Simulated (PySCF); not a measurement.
**Ac²⁺ (actinium, charge +2) across methods**

[Rn] 7s1, 2S determinant. Computed with PySCF 2.14 in cc-pVDZ-X2C (9s8p6d4f1g, 100 functions), with the spin-free X2C one-electron Hamiltonian (Gaussian nucleus).

```tsv
method	E (hartree)	mean ε 6p α (eV)	mean ε 6p β (eV)	mean ε 7s α (eV)	Σ⟨r²⟩ (bohr²)	⟨S²⟩
LDA	-25693.02	-34.319	-34.169	-15.202	68.27	0.750
PBE0	-25707.58	-35.775	-35.594	-15.490	68.56	0.750
PBE	-25708.04	-34.122	-33.938	-14.936	68.44	0.750
r2SCAN	-25707.64	-34.637	-34.538	-14.969	68.78	0.751
```

Estimate the same row for UHF.

E (hartree) = -25700.79143; mean ε 6p α (eV) = -39.489; mean ε 6p β (eV) = -39.327; mean ε 7s α (eV) = -16.634; Σ⟨r²⟩ (bohr²) = 69.65; ⟨S²⟩ = 0.751.

Spin-orbit coupling, which splits the p, d and f shells strongly at this Z, is absent.
